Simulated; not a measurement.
Computed with an electronic-structure code on PBE0-D4/def2-TZVP structures; ΔE is electronic, products minus reactants. CCSD(T)/CBS is the MP2 limit (def2-TZVPP, def2-QZVPP) plus CCSD(T) − MP2 in def2-TZVPP, frozen cores. DFT in def2-TZVPP. B3LYP here is the variant with VWN-RPA as its local correlation; programs differ in this. One conformer a species, not always the lowest.

Reaction (isomerisation): `CN1CBC1` → `NCC1BC1`

`CN1CBC1`:

```xyz
13

C     0.821    1.414   -0.006
N     0.558    0.026   -0.260
C    -0.670   -0.314   -0.999
B    -0.872   -1.505    0.005
C     0.235   -0.832    0.893
H     0.984    1.942   -0.949
H    -0.009    1.914    0.529
H     1.725    1.518    0.600
H    -0.554   -0.453   -2.078
H    -1.480    0.428   -0.846
H    -1.560   -2.476    0.069
H    -0.252   -0.275    1.718
H     1.075   -1.385    1.324
```

`NCC1BC1`:

Z-matrix (Å, degrees):
```
C
C 1 1.510
N 1 1.454 2 111.2
H 1 1.101 2 108.0 3 126.1
H 1 1.097 2 109.9 3 -118.6
C 2 1.537 1 118.1 3 65.9
B 2 1.527 1 119.8 3 134.9
H 2 1.089 1 114.0 3 -75.0
H 3 1.013 1 110.9 2 177.7
H 3 1.013 1 110.3 2 58.7
H 6 1.088 2 116.6 1 -1.9
H 6 1.087 2 117.7 1 -139.7
H 7 1.185 2 149.0 1 69.6
```

(1) Is it downhill or uphill in electronic energy at CCSD(T)/CBS, and by how much? (Estimate.)

(2) What do these levels give: PBE-D4, B3LYP-D4, B2PLYP, r2SCAN, B3LYP, HF/def2-TZVPP, SCS-MP2/def2-TZVPP, CCSD/def2-TZVPP, HF/def2-QZVPP, MP2/def2-QZVPP, HF/CBS(def2), MP2/CBS(def2)? (Estimate.)

Largest T1 diagnostic among the species: 0.011.

Answers

(1) The calculation gave: Uphill: ΔE = +9.8 kJ/mol.

(2) Computed: PBE-D4 12.0, B3LYP-D4 12.4, B2PLYP 10.8, r2SCAN 6.0, B3LYP 10.2, HF/def2-TZVPP 12.4, SCS-MP2/def2-TZVPP 13.1, CCSD/def2-TZVPP 12.2, HF/def2-QZVPP 12.0, MP2/def2-QZVPP 7.3, HF/CBS(def2) 12.0, MP2/CBS(def2) 6.0 kJ/mol.

Wall times of runs on species here (13 atoms): PBE-D4/def2-TZVPP single point (2 runs), 2.7 to 2.9 s each; PBE0-D4/def2-TZVPP single point (2 runs), 2.8 to 2.9 s each; B3LYP-D4/def2-TZVPP single point (2 runs), 4.5 to 4.6 s each; PBE0-D4/def2-TZVP relaxation (2 runs), 24 to 39 s each; PBE0-D4/def2-TZVP vibrational analysis, 2.7 min; CCSD(T)/def2-TZVPP single point (2 runs), 2.7 to 3 min each. They ran on 4 threads of Arm Neoverse V1 (where recorded). Some hosts were shared with other jobs. The program was a development build.
